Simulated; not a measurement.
The numbers below are computed, except where a source is named.
Au3+, configuration [Xe] 4f14 5d7 6s1 (not the ground configuration).

Level of theory: Dirac Kohn-Sham, Wu-Cohen GGA, spin-unpolarised, spherical densities, finite nucleus; open shells are shared between the two j in proportion to 2j + 1; Fermi nuclear charge, rms radius 5.4371 fm (a radial shooting solver on a logarithmic mesh with Libxc functionals).

Energy parts (eV):
part                       energy
total                  -518101.27
kinetic                 594801.83
electron-nucleus      -1301643.92
Hartree                 198611.15
exchange-correlation     -9870.33

Orbitals (lengths in bohr, moments of r in powers of bohr; r(max) is where P^2 peaks; r(90%) holds 90 % of the orbital's charge):
| orbital | occ. | eigenvalue (eV) | r(90%) | r(max) | small-component weight |
|---|---|---|---|---|---|
| 1s1/2 | 2 | -80643.84 | 0.0308 | 0.01042 | 8.99e-02 |
| 2s1/2 | 2 | -14252.17 | 0.110 | 0.06040 | 2.06e-02 |
| 2p1/2 | 2 | -13674.71 | 0.0967 | 0.04446 | 2.07e-02 |
| 2p3/2 | 4 | -11839.11 | 0.108 | 0.05184 | 1.84e-02 |
| 3s1/2 | 2 | -3394.728 | 0.270 | 0.1699 | 6.88e-03 |
| 3p1/2 | 2 | -3133.763 | 0.262 | 0.1586 | 6.83e-03 |
| 3p3/2 | 4 | -2728.724 | 0.283 | 0.1736 | 6.16e-03 |
| 3d3/2 | 4 | -2293.110 | 0.256 | 0.1352 | 6.05e-03 |
| 3d5/2 | 6 | -2206.042 | 0.263 | 0.1393 | 5.87e-03 |
| 4s1/2 | 2 | -768.5741 | 0.584 | 0.3832 | 2.33e-03 |
| 4p1/2 | 2 | -657.0463 | 0.595 | 0.3814 | 2.24e-03 |
| 4p3/2 | 4 | -559.8583 | 0.643 | 0.4122 | 1.98e-03 |
| 4d3/2 | 4 | -376.8241 | 0.675 | 0.4051 | 1.78e-03 |
| 4d5/2 | 6 | -358.7233 | 0.691 | 0.4147 | 1.71e-03 |
| 5s1/2 | 2 | -148.3308 | 1.32 | 0.8474 | 5.94e-04 |
| 4f5/2 | 6 | -123.9579 | 0.794 | 0.3731 | 1.34e-03 |
| 4f7/2 | 8 | -120.1401 | 0.805 | 0.3777 | 1.32e-03 |
| 5p1/2 | 2 | -111.7865 | 1.43 | 0.8941 | 5.12e-04 |
| 5p3/2 | 4 | -94.7786 | 1.57 | 0.9721 | 4.36e-04 |
| 5d3/2 | 2.8 | -44.7718 | 2.08 | 1.156 | 2.68e-04 |
| 5d5/2 | 4.2 | -42.8321 | 2.14 | 1.189 | 2.53e-04 |
| 6s1/2 | 1 | -34.8541 | 3.18 | 2.020 | 1.14e-04 |
| 6p1/2 | 0 | -26.4022 | 3.70 | 2.296 | 8.62e-05 |
| 6p3/2 | 0 | -24.0581 | 3.99 | 2.494 | 7.54e-05 |
| 6d3/2 | 0 | -14.1185 | 5.58 | 3.561 | 4.31e-05 |
| 6d5/2 | 0 | -13.8654 | 5.68 | 3.634 | 4.22e-05 |

The highest occupied level is 6s1/2 at -34.854 eV. Summed over all electrons, <r^2> = 39.97 bohr^2, which gives a Langevin (diamagnetic) susceptibility term of -31.7 x 10^-6 cm^3/mol. The density falls to 0.001 e/bohr^3 at r = 3.52 bohr.

The run behind this took 0.19 s (wall time) on one thread (processor not recorded).
